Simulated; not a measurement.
Consider the redistribution: `C=C(S)[SeH]` + `CSC#[C][AlH2]` → `CSC#C[SeH]` + `C=[C]([AlH2])S`.

Calculated with an electronic-structure code (gas phase, PBE0-D4/def2-TZVP geometries, no zero-point term in ΔE). CCSD(T)/CBS adds triple-zeta CCSD(T) − MP2 to the extrapolated MP2 energy (def2 sets, frozen cores). Functionals use def2-TZVPP. For Se outer-core shells are correlated without core-valence functions, which leaves a few kJ/mol of doubt a bond. Scalar relativity is left out up to krypton. One conformer a species, not always the lowest.

`C=C(S)[SeH]`:

Z-matrix (Å, degrees):
```
C
C 1 1.330
H 1 1.084 2 120.8
H 1 1.083 2 121.2 3 179.6
S 2 1.754 1 121.1 3 -8.6
Se 2 1.908 1 120.1 3 171.7
H 5 1.343 2 96.8 1 144.8
H 6 1.470 2 95.0 1 139.4
```

`CSC#[C][AlH2]`:

```xyz
10

C    -1.310    0.031    2.064
S    -1.326    1.307    0.782
C    -0.242    0.682   -0.312
C     0.547    0.267   -1.150
Al    1.769   -0.380   -2.440
H    -0.312   -0.067    2.487
H    -1.648   -0.920    1.655
H    -2.004    0.369    2.833
H     2.490   -1.763   -2.175
H     2.034    0.475   -3.743
```

`CSC#C[SeH]`:

```xyz
9

C     1.517   -0.944    0.858
S    -0.259   -1.265    0.987
C    -0.898   -0.006    0.113
C    -1.432    0.877   -0.530
Se   -2.223    2.306   -1.303
H     1.762    0.021    1.299
H     1.835   -0.981   -0.183
H     2.009   -1.740    1.420
H    -2.310    1.732   -2.660
```

`C=[C]([AlH2])S`:

Cartesian coordinates in Å:
```
C -1.297 0.835 -0.142
C -0.392 -0.080 0.233
Al 1.374 -0.014 -0.571
S -0.817 -1.300 1.424
H -1.038 1.591 -0.878
H -2.311 0.877 0.251
H 1.667 1.124 -1.634
H 2.450 -1.096 -0.136
H 0.363 -1.938 1.453
```

| level | ΔE (kJ/mol) | difference from CCSD(T)/CBS |
| --- | --- | --- |
| PBE-D4 | 45.1 | -9.4 |
| PBE0-D4 | 45.6 | -8.9 |
| ωB97X-V | 48.6 | -5.9 |
| ωB97M-V | 49.9 | -4.6 |
| B2PLYP | 50.9 | -3.6 |
| PBE | 44.3 | -10.2 |
| r2SCAN | 50.4 | -4.1 |
| PBE0 | 45.0 | -9.5 |
| MP2/def2-TZVPP | 54.7 | 0.2 |
| SCS-MP2/def2-TZVPP | 54.7 | 0.2 |
| CCSD(T)/def2-TZVPP | 53.0 | -1.5 |
| MP2/def2-QZVPP | 55.4 | 0.9 |
| SCS-MP2/def2-QZVPP | 55.2 | 0.7 |
| HF/CBS(def2) | 52.3 | -2.2 |
| MP2/CBS(def2) | 56.3 | 1.8 |
| CCSD/CBS(def2) | 54.0 | -0.5 |
| CCSD(T)/CBS | 54.5 | 0 |

Largest T1 diagnostic among the species: 0.013.

CCSD(T)/CBS has its own doubt, a few kJ/mol and more with outer-core shells, so smaller differences from it don't rank the levels.

Wall times of runs on species here (8 to 10 atoms): PBE-D4/def2-TZVPP single point (4 runs), 2.2 to 2.8 s each; wB97X-V/def2-TZVPP single point (4 runs), 5.5 to 9 s each; B97M-V/def2-TZVPP single point (3 runs), 6.5 to 9.5 s each; MP2/def2-QZVPP single point (4 runs), 17 to 23 s each; PBE0-D4/def2-TZVP relaxation (4 runs), 17 to 37 s each; PBE0-D4/def2-TZVP vibrational analysis (3 runs), 96 s to 2.4 min each. They ran on 2 to 4 threads of various AMD EPYC and Arm Neoverse processors (where recorded). Some hosts were shared with other jobs. The program was a development build.
